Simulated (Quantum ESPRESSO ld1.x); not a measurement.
The numbers below are computed, except where a source is named.
Species: Bk+. Configuration: [Xe] 4f14 5d10 5f9 6s1.75 6p6 7s1.25 (fractional occupations, a model configuration). Code: ld1.x of Quantum ESPRESSO 7.5. Model: scalar-relativistic Kohn-Sham, exchange-only B88, spin-unpolarised, spherical densities, point nucleus.

Normalised radial functions P(r) = r R(r), r in bohr:

```
   r/bohr * 6p (the largest magnitude, 0.88, reaches the edge; | marks zero)
 0.003155                             *
  0.00438                             |*
 0.006129                             |*
 0.008508                             | *
  0.01181                             |  *
   0.0164                             |   *
  0.02276                             |    *
   0.0316                             |    *
  0.04386                             |  *
  0.06138                           * |
   0.0852                       *     |
   0.1183                       *     |
   0.1642                             |*
   0.2279                             |        *
   0.3164                             |    *
   0.4392                    *        |
   0.6146                *            |
   0.8532                             |   *
    1.184                             |                       *
    1.644                             |                          *
    2.283                             |                *
    3.169                             |     *
    4.399                             |*
    6.155                             *
    8.545                             *
    11.86                             *
    16.47                             *
```

6p: eigenvalue -30.217 eV, 4 radial nodes at r = 0.0554, 0.157, 0.359, 0.803 bohr, <r> = 1.68 bohr, 90 % of the charge inside 2.44 bohr.

The calculation behind this took 1.4 s on one thread (processor not recorded).
